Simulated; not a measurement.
Reactions of `C[SiH](F)[SiH2]O`.

Calculated with an electronic-structure code (gas phase, PBE0-D4/def2-TZVP geometries, no zero-point term in ΔE). CCSD(T)/CBS is the MP2 limit (def2-TZVPP, def2-QZVPP) plus CCSD(T) − MP2 in def2-TZVPP, frozen cores. This one scheme is used for every species. For Se outer-core shells are correlated without core-valence functions, which leaves a few kJ/mol of doubt a bond. Scalar relativity is left out up to krypton. Each species was taken in one conformer, which may not be the lowest.

**Question.** Order these by ΔE at CCSD(T)/CBS, lowest first. (Estimate.)
A. `C[SiH](F)[SiH2]O` + `N=C=O` → `C[SiH](F)N=C=O` + `O[SiH3]`
B. `C[SiH](F)[SiH2]O` + PH₃ → `C[SiH](F)P` + `O[SiH3]`
C. `C[SiH](F)[SiH2]O` + H₂S → `O[SiH2]S` + `C[SiH2]F`
D. `C[SiH](F)[SiH2]O` + `N[SiH2][SeH]` → `C[SiH](N)[SeH]` + `O[SiH2][SiH2]F`
E. `C[SiH](F)[SiH2]O` + `CCO` → `CCO[SiH](C)F` + `O[SiH3]`
F. `C[SiH](F)[SiH2]O` + `COB(O)OC` → `COB(OC)OC` + `O[SiH2][SiH2]F`
G. `C[SiH](F)[SiH2]O` + `[F][AlH2]` → `O[SiH2][AlH][F]` + `C[SiH2]F`
H. `C[SiH](F)[SiH2]O` + `C[SiH](O)F` → `C[SiH](F)O[SiH2]O` + `C[SiH2]F`

**Answer.** H (-36.3 kcal/mol), E (-32.4 kcal/mol), A (-30.2 kcal/mol), C (-21.1 kcal/mol), B (-8.9 kcal/mol), G (-2.0 kcal/mol), D (+0.6 kcal/mol), F (+24.8 kcal/mol).

Largest T1 diagnostic: 0.018, for `N=C=O`.

Wall-clock times of runs on species here: PBE0-D4/def2-TZVP vibrational analysis (16 runs), 2.9 s to 11 min each. They ran on 2 to 4 threads of various AMD EPYC, Arm Neoverse and Intel Xeon processors (where recorded), plus one NVIDIA H100 GPU for one of the runs. Some shared hosts and GPUs; development build.
